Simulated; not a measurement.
Input and output for `FBOCF`.

```yaml
crystal:
  periodic: [false, false, false]
  atoms:
    - {symbol: F, position_ang: [-1.729481, -1.868834, 0.236063]}
    - {symbol: B, position_ang: [-1.154197, -0.733024, 0.010510]}
    - {symbol: O, position_ang: [0.181277, -0.607370, 0.375080]}
    - {symbol: C, position_ang: [0.968248, 0.491803, 0.129138]}
    - {symbol: F, position_ang: [1.564414, 0.334931, -1.062630]}
    - {symbol: H, position_ang: [-1.685488, 0.204607, -0.574990]}
    - {symbol: H, position_ang: [0.283776, 1.398902, -0.025977]}
    - {symbol: H, position_ang: [1.626929, 0.680297, 0.875392]}
basis:
  gaussian: {orbitals: ANO-RCC-VTZP, nuclear_model: gaussian}
hamiltonian: {xc: {name: revPBE0}, dispersion: d3bj}
accuracy: high
output: {forces: true}
```

```sh
$ dft run in.yaml --threads 2 --pin off --events-out ev --progress --plain --max-ram 4352MiB
```

Output, abridged:

```
Functional definition: revPBE0
3747 factors; integrals over basis functions are off by at most 2.9e-9 eV
mean field evaluation 1: about -9248.1812 eV, gradient 4.8e1 eV
mean field evaluation 2: about -9244.6695 eV, gradient 6.6e1 eV
mean field evaluation 4: about -9251.6117 eV, gradient 3.2e0 eV
mean field evaluation 8: about -9251.8278 eV, gradient 1.9e-1 eV
mean field evaluation 16: about -9251.8279 eV, gradient 7.9e-5 eV
mean field -9251.82788233 eV, -339.9984035615 hartree, gradient 8.0e-8 eV, S^2 0.000000; 0 other end points of the search recorded, 0 dependent functions left out
reference -9251.82788842 eV, -339.9984037852 hartree; 20, 20 occupied and 172, 172 virtual orbitals, 3747 factors
Total energy: -9252.06285797 eV, -340.0070387571 hartree
Relativity: scalar
Atom 0 at    -1.729481    -1.868834     0.236063 Å, force    -0.542738    -0.776594     0.257944 eV/Å
Atom 1 at    -1.154197    -0.733024     0.010510 Å, force     1.846362     1.837464    -0.638470 eV/Å
Atom 2 at     0.181277    -0.607370     0.375080 Å, force    -0.935361    -1.057085     0.561238 eV/Å
Atom 3 at     0.968248     0.491803     0.129138 Å, force    -4.640057     1.643081    -2.646952 eV/Å
Atom 4 at     1.564414     0.334931    -1.062630 Å, force     1.129373    -0.315146    -0.786505 eV/Å
Atom 5 at    -1.685488     0.204607    -0.574990 Å, force     0.023051    -0.596840     0.457511 eV/Å
Atom 6 at     0.283776     1.398902    -0.025977 Å, force     0.833816    -0.828123     0.497908 eV/Å
Atom 7 at     1.626929     0.680297     0.875392 Å, force     2.285554     0.093241     2.297326 eV/Å
Dipole moment:    -0.035750     0.358263     0.202070 e Å
```

Run time 6.7 min (2 threads of an Arm Neoverse N1 on a shared host); peak host memory 1.3 GiB.
